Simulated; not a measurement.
Reactions of C3H7NSe (`CC[Se]C=N`).

Program: an electronic-structure code. Geometries: PBE0-D4/def2-TZVP. ΔE: electronic, gas phase. CCSD(T)/CBS adds triple-zeta CCSD(T) − MP2 to the extrapolated MP2 energy (def2 sets, frozen cores). This one scheme is used for every species. Functionals use def2-TZVPP. B3LYP here is the variant with VWN-RPA as its local correlation; programs differ in this. def2 core potentials past Kr. For I, Se outer-core shells are correlated without core-valence functions, which leaves a few kJ/mol of doubt a bond. Scalar relativity is left out up to krypton. One conformer a species, not always the lowest.

```json
{"reaction": "`CC[Se]C=N` → `C=CC(N)[SeH]`", "CCSD/CBS(def2) (kJ/mol)": "24", "PBE-D4 (kJ/mol)": "41", "ωB97X-V (kJ/mol)": "31", "B3LYP-D4 (kJ/mol)": "34", "CCSD(T)/CBS(def2) (kJ/mol)": "27"}
{"reaction": "`CC[Se]C=N` + SiH₄ → `CC[Se][SiH3]` + `C=N`", "CCSD/CBS(def2) (kJ/mol)": "-76", "PBE-D4 (kJ/mol)": "-55", "ωB97X-V (kJ/mol)": "-68", "B3LYP-D4 (kJ/mol)": "-61", "CCSD(T)/CBS(def2) (kJ/mol)": "-71"}
{"reaction": "`CC[Se]C=N` + ethylene → `C=C[Se]C=N` + ethane", "CCSD/CBS(def2) (kJ/mol)": "4", "PBE-D4 (kJ/mol)": "-4", "ωB97X-V (kJ/mol)": "-1", "B3LYP-D4 (kJ/mol)": "-2", "CCSD(T)/CBS(def2) (kJ/mol)": "4"}
{"reaction": "`CC[Se]C=N` → `C[Se]CC=N`", "CCSD/CBS(def2) (kJ/mol)": "1", "PBE-D4 (kJ/mol)": "13", "ωB97X-V (kJ/mol)": "1", "B3LYP-D4 (kJ/mol)": "8", "CCSD(T)/CBS(def2) (kJ/mol)": "3"}
{"reaction": "`CC[Se]C=N` + `CI` → `CC[Se]C` + `N=CI`", "CCSD/CBS(def2) (kJ/mol)": "21", "PBE-D4 (kJ/mol)": "23", "ωB97X-V (kJ/mol)": "20", "B3LYP-D4 (kJ/mol)": "22", "CCSD(T)/CBS(def2) (kJ/mol)": "22"}
```

Largest T1 diagnostic: 0.012, for `C=C[Se]C=N`.

Wall-clock times of runs on species here (5 to 12 atoms): PBE-D4/def2-TZVPP single point (12 runs), 0.6 to 2.9 s each; B3LYP-D4/def2-TZVPP single point (12 runs), 0.65 to 6 s each; PBE0-D4/def2-TZVP relaxation (12 runs), 2 to 34 s each; CCSD(T)/def2-TZVPP single point (12 runs), 1 s to 5.1 min each. They ran on 2 to 4 threads of various AMD EPYC and Arm Neoverse processors (where recorded). Some hosts were shared, so the times are rough. The program was a development build.
